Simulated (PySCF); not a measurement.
## Substituent effects on chemical shifts

Parent skeleton `[SiH3:1][C:2]1([SiH3:3])[CH:4]=[CH:5][SiH2:6]1`; one hydrogen on atom 4 is replaced by X. Hydrogens on one atom are averaged.

- GFN2-xTB geometry
- GIAO PBE0/pcSseg-1 shieldings
- run in PySCF
- non-relativistic Hamiltonian, rapidly exchanging positions averaged, no solvent model, single conformer

δ = σ(ref) − σ, references computed at the same level: TMS for $^{29}$Si (σ = 349.16 ppm), $^{13}$C (σ = 186.93 ppm), $^{1}$H (σ = 31.72 ppm).

Parent (X = H): Si1/Si3 -63.6, C2 13.4, C4 170.0, C5 133.7, Si6 -28.8, H(Si1)/H(Si3) 4.13, H(C5) 5.90, H(Si6) 5.04 ppm. Effects are Δδ = δ(X) − δ(H), positive for deshielding.

Question: Give Δδ (ppm) for X = isopropenyl, propynyl, COCH3, CH2CN, CH2NH2, OCH3, CONH2, CH2OCH3, cPr.

Answer: 
| X | SMILES | Si1/Si3 | C2 | C4 | C5 | Si6 | H(Si1)/H(Si3) | H(C5) | H(Si6) |
| --- | --- | --- | --- | --- | --- | --- | --- | --- | --- |
| isopropenyl | C=C(C)C1=C[SiH2]C1([SiH3])[SiH3] | +2.0 | -5.2 | +6.1 | -7.5 | -16.5 | +0.07 | -0.08 | -0.23 |
| propynyl | CC#CC1=C[SiH2]C1([SiH3])[SiH3] | -0.2 | +1.6 | -10.6 | +3.6 | -8.3 | -0.02 | +0.12 | -0.21 |
| COCH3 | CC(=O)C1=C[SiH2]C1([SiH3])[SiH3] | +1.5 | -2.3 | +3.2 | +9.6 | -17.2 | +0.03 | +0.81 | -0.26 |
| CH2CN | N#CCC1=C[SiH2]C1([SiH3])[SiH3] | -0.5 | +2.4 | +1.0 | -1.4 | -11.8 | +0.08 | +0.03 | -0.16 |
| CH2NH2 | NCC1=C[SiH2]C1([SiH3])[SiH3] | -1.4 | -1.9 | +17.5 | -9.8 | -12.4 | +0.03 | -0.32 | -0.17 |
| OCH3 | COC1=C[SiH2]C1([SiH3])[SiH3] | +0.1 | -0.1 | +10.3 | -49.5 | -30.5 | -0.03 | -1.97 | -0.50 |
| CONH2 | NC(=O)C1=C[SiH2]C1([SiH3])[SiH3] | -1.3 | -0.2 | +2.6 | -1.3 | -15.8 | +0.03 | +0.28 | -0.20 |
| CH2OCH3 | COCC1=C[SiH2]C1([SiH3])[SiH3] | -2.8 | -1.3 | +7.4 | -8.1 | -11.5 | -0.04 | -0.16 | -0.18 |
| cPr | [SiH3]C1([SiH3])[SiH2]C=C1C1CC1 | -1.0 | +1.9 | +17.3 | -22.3 | -12.3 | +0.04 | -0.96 | -0.20 |

Question: Which position responds most, and to which substituents?

Answer: C5: from -49.5 ppm with OCH3 to +9.6 ppm with COCH3.

Time and hardware: 10 timed runs behind this (PBE0/pcSseg-1 NMR shielding; inputs of 16 to 23 atoms) took 54 s to 1.9 min of wall time each (median 81 s), on one thread of various Arm Neoverse and Intel Xeon processors. The hosts were shared with other jobs, which can slow a run.
